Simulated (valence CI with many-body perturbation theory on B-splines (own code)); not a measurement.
The numbers below are computed, except where a source is named.
Hyperfine factors and g values of Fr LXXIV

Level of theory: relativistic CI+MBPT: four valence electrons over a frozen Dirac-Fock core [Ne], radial functions for each j: 11 s, 11 p, 9 d, 7 f, 5 g, 2 h, 1 i, with the one-electron correlation potential Σ1 (screened to all orders), the two-electron term Σ2, the three-electron term Σ3, Breit, model QED; selected single and double excitations, second order for the rest (own B-spline code, finite nucleus).

The last digits are not significant, and no measured levels were compared; by estimate large intervals hold to a few tenths of a per cent, small ones and those within an open d or f shell to about a per cent.

A/g_I is the dipole constant over the nuclear g factor μ/I (μ in nuclear magnetons, uniformly magnetised nucleus), B/Q the quadrupole constant per barn. Both hold the static response of the core; the bare values leave it out. Large factors of s and p1/2 electrons are usually good to 5 to 10 %; those of open d and f shells near neutrality can be off by tens of per cent, and small factors of p3/2, d and f electrons come from cancelling terms and can be off by a factor of two or in sign, in half-filled shells by more. B is blank for J = 1/2, where it vanishes, and for nearly pure S terms. Energies count from the lowest level. Levels with J = 0 are left out.

Levels are named by their leading jj configuration (3d3/2^4 stands for four electrons in 3d with j = 3/2), which in mixed levels can hold well under half, so a name can repeat and another be missing. Letters in brackets count levels of one name in rising energy.

| Level | E (Ry) | g | A/g_I (MHz) | A/g_I bare | B/Q (MHz/b) | B/Q bare |
| --- | --- | --- | --- | --- | --- | --- |
| (3s^2 3p1/2 3p3/2) J=1 | 56.99 | 1.483 | -659000 | -643000 | 398000 | 394000 |
| (3s^2 3p1/2 3p3/2) J=2 | 57.80 | 1.151 | 1420000 | 1400000 | 761000 | 752000 |
| (3s 3p1/2^2 3p3/2) J=2 | 73.30 | 1.495 | 3470000 | 3420000 | 759000 | 751000 |
| (3s 3p1/2^2 3p3/2) J=1 | 75.57 | 1.044 | -2360000 | -2310000 | 369000 | 365000 |
| (3s^2 3p1/2 3d3/2) J=2 | 76.85 | 0.749 | 1310000 | 1300000 | 164000 | 168000 |
| (3s^2 3p1/2 3d3/2) J=1 | 81.17 | 0.891 | -1320000 | -1290000 | 149000 | 149000 |
| (3s^2 3p1/2 3d5/2) J=2 | 91.30 | 1.275 | -608000 | -592000 | 123000 | 125000 |
| (3s^2 3p1/2 3d5/2) J=3 | 91.48 | 1.095 | 824000 | 815000 | 134000 | 137000 |
| (3s 3p1/2^2 3d3/2) J=1 | 93.57 | 0.455 | -2990000 | -2930000 | 70000 | 71800 |
| (3s 3p1/2^2 3d3/2) J=2 | 94.27 | 1.103 | 3380000 | 3320000 | 136000 | 140000 |
| (3s 3p1/2^2 3d5/2) J=3 | 107.60 | 1.328 | 2230000 | 2200000 | 130000 | 133000 |
| (3s 3p1/2^2 3d5/2) J=2 | 108.88 | 1.031 | -2050000 | -2010000 | 105000 | 108000 |
| (3s^2 3p3/2^2) J=2 | 115.48 | 1.309 | 389000 | 386000 | 35700 | 35300 |
| (3s 3p1/2 3p3/2^2) J=2 [a] | 129.30 | 1.522 | 2100000 | 2070000 | 101000 | 99800 |
| (3s 3p1/2 3p3/2^2) J=3 | 131.06 | 1.305 | 3060000 | 3010000 | 32300 | 32100 |
| (3s 3p1/2 3p3/2^2) J=2 [b] | 133.18 | 1.088 | 402000 | 402000 | -19800 | -19400 |
| (3s 3p1/2 3p3/2^2) J=1 [a] | 133.35 | 1.255 | 2110000 | 2080000 | -523000 | -517000 |
| (3s 3p1/2 3p3/2^2) J=1 [b] | 134.49 | 1.323 | 2560000 | 2520000 | 448000 | 443000 |
| (3s^2 3p3/2 3d3/2) J=3 | 137.23 | 1.066 | 389000 | 390000 | 893000 | 888000 |
| (3s^2 3p3/2 3d3/2) J=1 | 137.95 | 1.116 | 505000 | 503000 | -401000 | -398000 |
| (3s^2 3p3/2 3d3/2) J=2 | 138.01 | 1.051 | -56500 | -47500 | -48400 | -47800 |
| (3s^2 3p3/2 3d5/2) J=4 | 147.70 | 1.232 | 195000 | 197000 | 966000 | 960000 |
| (3s 3p1/2 3p3/2 3d3/2) J=2 [a] | 148.00 | 1.121 | 831000 | 824000 | -39800 | -39300 |
| (3s^2 3p3/2 3d5/2) J=2 | 148.66 | 1.210 | 122000 | 126000 | -516000 | -510000 |
| (3s 3p1/2 3p3/2 3d3/2) J=1 [a] | 148.71 | 1.105 | 1170000 | 1160000 | -361000 | -359000 |
| (3s 3p1/2 3p3/2 3d3/2) J=3 [a] | 149.23 | 1.113 | 1970000 | 1940000 | 297000 | 296000 |
| (3p1/2^2 3p3/2^2) J=2 | 150.20 | 1.219 | 1330000 | 1310000 | -50900 | -51300 |
| (3s^2 3p3/2 3d5/2) J=3 | 150.49 | 1.205 | 211000 | 213000 | -55600 | -52000 |
| (3s 3p1/2 3p3/2 3d3/2) J=4 | 150.82 | 1.135 | 2390000 | 2360000 | 825000 | 820000 |
| (3s^2 3p3/2 3d5/2) J=1 | 151.49 | 1.069 | -69600 | -61700 | 129000 | 129000 |
| (3s 3p1/2 3p3/2 3d3/2) J=2 [b] | 152.01 | 0.906 | 1560000 | 1540000 | -279000 | -275000 |
| (3s 3p1/2 3p3/2 3d3/2) J=3 [b] | 152.74 | 1.201 | 1920000 | 1890000 | 668000 | 663000 |
| (3s 3p1/2 3p3/2 3d3/2) J=1 [b] | 153.15 | 1.599 | 4980000 | 4900000 | 279000 | 277000 |
| (3s 3p1/2 3p3/2 3d3/2) J=3 [c] | 153.48 | 0.976 | 473000 | 472000 | 663000 | 660000 |

The calculation behind this took 3.2 min (wall time) on one thread of Arm Neoverse V2. The host was shared with other jobs.
